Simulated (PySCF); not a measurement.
Isomers of C5H16N2Si, mass 132.108 u with the commonest isotopes. Level of theory: PBE0/pcSseg-1 in PySCF (dipole) on a GFN2-xTB geometry, gas phase. One conformer each, none proved a minimum here; rigid rotors.

Question: Order these by rotational constant C, largest first.
A. `[CH3:1][N:2]([CH3:3])[NH:4][Si:5]([CH3:6])([CH3:7])[CH3:8]` with C1–N2–N4–Si5 -132°
B. `[CH3:1][CH2:2][N:3]([CH2:4][CH3:5])[N:6]([CH3:7])[SiH3:8]` with C1–C2–N3–C4 -172°, C2–N3–C4–C5 173°, C2–N3–N6–C7 -112°
C. `[CH3:1][CH2:2][N:3]([NH:4][SiH3:5])[CH:6]([CH3:7])[CH3:8]` with C1–C2–N3–N4 -70°, C2–N3–N4–Si5 138°, C2–N3–C6–C7 -74°

Answer: B (1116 MHz), A (956.4 MHz), C (916.3 MHz).

Question: Order these by rotational constant A, smallest first.
A. `[CH3:1][CH2:2][N:3]([CH2:4][CH3:5])[N:6]([CH3:7])[SiH3:8]` with C1–C2–N3–C4 -172°, C2–N3–C4–C5 173°, C2–N3–N6–C7 -112°
B. `[CH3:1][N:2]([CH3:3])[NH:4][Si:5]([CH3:6])([CH3:7])[CH3:8]` with C1–N2–N4–Si5 -132°
C. `[CH3:1][CH2:2][N:3]([NH:4][SiH3:5])[CH:6]([CH3:7])[CH3:8]` with C1–C2–N3–N4 -70°, C2–N3–N4–Si5 138°, C2–N3–C6–C7 -74°

Answer: A (1649 MHz), C (1825 MHz), B (2289 MHz).

Question: Order these by dipole moment, smallest first.
A. `[CH3:1][CH2:2][N:3]([CH2:4][CH3:5])[N:6]([CH3:7])[SiH3:8]` with C1–C2–N3–C4 -172°, C2–N3–C4–C5 173°, C2–N3–N6–C7 -112°
B. `[CH3:1][N:2]([CH3:3])[NH:4][Si:5]([CH3:6])([CH3:7])[CH3:8]` with C1–N2–N4–Si5 -132°
C. `[CH3:1][CH2:2][N:3]([NH:4][SiH3:5])[CH:6]([CH3:7])[CH3:8]` with C1–C2–N3–N4 -70°, C2–N3–N4–Si5 138°, C2–N3–C6–C7 -74°

Answer: A (0.51 D), B (1.18 D), C (1.53 D).

| SMILES | point group | Ia (u·Å²) | Ib (u·Å²) | Ic (u·Å²) | κ | μa (D) | μb (D) | μc (D) |
| --- | --- | --- | --- | --- | --- | --- | --- | --- |
| CN(C)N[Si](C)(C)C | C1 | 220.78 | 488.22 | 528.42 | -0.88 | 0.75 | 0.40 | 0.82 |
| CCN(CC)N(C)[SiH3] | C1 | 306.40 | 339.10 | 452.71 | 0.40 | 0.08 | 0.50 | 0.10 |
| CCN(N[SiH3])C(C)C | C1 | 276.85 | 416.41 | 551.57 | -0.35 | 1.19 | 0.32 | 0.91 |

Time and hardware: 3 timed runs behind this (PBE0/pcSseg-1 NMR shielding; inputs of 24 atoms) took 49 s to 2.9 min of wall time each, on one thread of Arm Neoverse V1 (where recorded). Some hosts were shared, so the times are rough.
